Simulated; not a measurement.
Computed with an electronic-structure code on PBE0-D4/def2-TZVP structures; ΔE is electronic, products minus reactants. CCSD(T)/CBS is the MP2 limit (def2-TZVPP, def2-QZVPP) plus CCSD(T) − MP2 in def2-TZVPP, frozen cores. DFT in def2-TZVPP. B3LYP here is the variant with VWN-RPA as its local correlation; programs differ in this. HSE06 is defined as in plane-wave codes. Elements past krypton have def2 core potentials. For In outer-core shells are correlated without core-valence functions, which leaves a few kJ/mol of doubt a bond. Each species was taken in one conformer, which may not be the lowest.

`CCCC(OC)OC` + `[OH][InH][OH]` → `C[CH2][In]([OH])[OH]` + `COC(C)OC`  (formal exchange of groups at a C–C bond)

| level | ΔE (kcal/mol) | difference from CCSD(T)/CBS |
| --- | --- | --- |
| LDA (SPW92) | -0.9 | 3.3 |
| PBE-D4 | -3.9 | 0.3 |
| revPBE-D4 | -3.1 | 1.1 |
| BLYP-D4 | -4.6 | -0.4 |
| B97M-V | -0.4 | 3.8 |
| PBE0-D4 | -2.7 | 1.5 |
| B3LYP-D4 | -3.7 | 0.5 |
| r2SCANh-D4 | -2.7 | 1.5 |
| r2SCAN0-D4 | -2.3 | 1.9 |
| HSE06-D4 | -2.9 | 1.3 |
| BHLYP-D4 | -2.6 | 1.6 |
| CAM-B3LYP-D4 | -2.1 | 2.1 |
| ωB97M-V | -2.2 | 2.0 |
| B2PLYP | -4.4 | -0.2 |
| PBE | -4.6 | -0.4 |
| revPBE | -5.9 | -1.7 |
| BLYP | -6.1 | -1.9 |
| r2SCAN | -3.4 | 0.8 |
| PBE0 | -3.4 | 0.8 |
| B3LYP | -4.6 | -0.4 |
| r2SCAN0 | -2.6 | 1.6 |
| HSE06 | -3.4 | 0.8 |
| BHLYP | -2.8 | 1.4 |
| CAM-B3LYP | -2.7 | 1.5 |
| LC-ωPBE | -2.3 | 1.9 |
| RPA@PBE/def2-TZVPP | -2.9 | 1.3 |
| HF/def2-SVP | 0.0 | 4.2 |
| CCSD/def2-SVP | 0.3 | 4.5 |
| CCSD(T)/def2-SVP | 0.3 | 4.5 |
| HF/def2-TZVPP | -1.3 | 2.9 |
| MP2/def2-TZVPP | -4.6 | -0.4 |
| SCS-MP2/def2-TZVPP | -4.1 | 0.1 |
| CCSD/def2-TZVPP | -2.9 | 1.3 |
| CCSD(T)/def2-TZVPP | -3.2 | 1.0 |
| HF/def2-QZVPP | -1.4 | 2.8 |
| MP2/def2-QZVPP | -5.1 | -0.9 |
| SCS-MP2/def2-QZVPP | -4.6 | -0.4 |
| HF/CBS(def2) | -1.4 | 2.8 |
| MP2/CBS(def2) | -5.5 | -1.3 |
| CCSD/CBS(def2) | -3.9 | 0.3 |
| CCSD(T)/CBS | -4.2 | 0 |

Largest T1 diagnostic among the species: 0.017.

From PBE to PBE0 (25 % exact exchange), in def2-TZVPP and without D4, ΔE moves by +1.3 kcal/mol. At CCSD(T), def2-SVP lies +4.5 kcal/mol from the extrapolated value and def2-TZVPP +1.0 kcal/mol. The D4 term adds +1.0 kcal/mol with B3LYP and +0.6 kcal/mol with PBE0; it sums over pairs of atoms, weighted by their polarisabilities, and B3LYP, whose exchange is more repulsive, gets the larger term.

CCSD(T)/CBS has its own doubt, a few kJ/mol and more with outer-core shells, so smaller differences from it don't rank the levels.

Wall times of runs on species here (6 to 22 atoms): revPBE-D4/def2-TZVPP single point (4 runs), 2.6 to 3.6 s each on 2 to 4 threads, plus one NVIDIA H100 GPU for 2 of the runs; CAM-B3LYP-D4/def2-TZVPP single point (4 runs), 3 to 8 s each on 2 to 4 threads, plus one NVIDIA H100 GPU for 2 of the runs; CCSD(T)/def2-QZVPP single point, 6.5 s on one NVIDIA H100 GPU, with 2 threads; PBE0-D4/def2-TZVP vibrational analysis (3 runs), 1.7 to 5.2 min each on 2 to 4 threads, plus one NVIDIA H100 GPU for one of the runs. They ran on AMD EPYC 7R13 or Arm Neoverse V1 (where recorded). Some hosts and some GPUs were shared, so the times are rough. The program was a development build.
